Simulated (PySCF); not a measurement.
## CH11FN2Si3

CH11FN2Si3 is a molecule, neutral, singlet. The structure, one conformer, was relaxed in the gas phase by PBE0-D3(BJ)/def2-SVP. No frequency run checks that it is a minimum.

SMILES: C[Si](F)(N[SiH3])N[SiH3]

Coordinates in Å:
```
Si1    -0.227    1.061    0.041
C2      1.472    1.490    0.645
N3     -1.298    0.439    1.243
Si4    -1.726   -1.241    1.429
N5     -0.184   -0.115   -1.220
Si6     1.145   -0.908   -2.024
F7     -0.891    2.455   -0.487
H8      1.992    0.607    1.047
H9      2.091    1.927   -0.153
H10     1.391    2.231    1.455
H11    -1.719    1.090    1.899
H12    -0.515   -2.114    1.505
H13    -2.503   -1.365    2.699
H14    -2.576   -1.758    0.309
H15    -1.106   -0.387   -1.560
H16     0.874   -0.991   -3.491
H17     1.376   -2.300   -1.524
H18     2.386   -0.116   -1.786
```

Shieldings: GIAO PBE0/pcSseg-1. Shifts are against computed references at the same level: C TMS (σ 184.4 ppm), H TMS (σ 31.27 ppm), Si TMS (σ 352.0 ppm). Core levels by delta-SCF with SCAN, pcX-2 on the ionised atom and pcseg-1 elsewhere, spin-free X2C (2p3/2 is the spin-free 2p value less a third of a first-order spin-orbit splitting); from the vacuum level, for chosen atoms.

Question: Give the shieldings and core levels atom by atom.

Answer: 
| atoms | bonded to | σ (ppm) | δ (ppm) | core level (eV) |
| --- | --- | --- | --- | --- |
| Si1 | 1 C + 1 F + 2 N | 364.8 | -12.8 | 2p3/2 107.71 |
| C2 | 1 Si + 3 H | 187.3 | -2.9 | 1s 290.35 |
| N3 | 2 Si + 1 H | 244.9 | - | 1s 404.21 |
| Si4 | 1 N + 3 H | 409.3 | -57.3 | - |
| N5 | 2 Si + 1 H | 238.2 | - | 1s 404.36 |
| Si6 | 1 N + 3 H | 407.0 | -55.0 | - |
| F7 | 1 Si | 306.0 | - | 1s 691.69 |
| H8 H9 H10 | 1 C | 31.02 | 0.25 | - |
| H11 | 1 N | 31.07 | 0.20 | - |
| H12 H13 H14 | 1 Si | 26.66 | 4.60 | - |
| H15 | 1 N | 30.84 | 0.43 | - |
| H16 H17 H18 | 1 Si | 26.58 | 4.69 | - |

Values are those of this one static structure, with the three H of a rotating XH3 group averaged; atoms that internal rotation interchanges would show their mean in an NMR spectrum.

Question: By CAM-B3LYP/def2-SVPD (TDDFT singlets, Tamm-Dancoff triplets, ionisation by delta-SCF), where does absorption start, and what does vertical ionisation take?

Answer: The lowest singlet lies at 6.64 eV (f 0.011), the strongest of the first 6 at 7.82 eV (f 0.025), the lowest triplet at 6.33 eV; vertical ionisation takes 9.75 eV.

Run times: 3 timed runs behind this (inputs of 18 atoms) took 39 s to 4.5 min of wall time each, on one thread of Arm Neoverse V1. Among them: PBE0/pcSseg-1 NMR shielding, 39 s; TDDFT CAM-B3LYP/def2-SVPD, 4.5 min. Each time covers all that its run computed. The hosts were shared with other jobs.
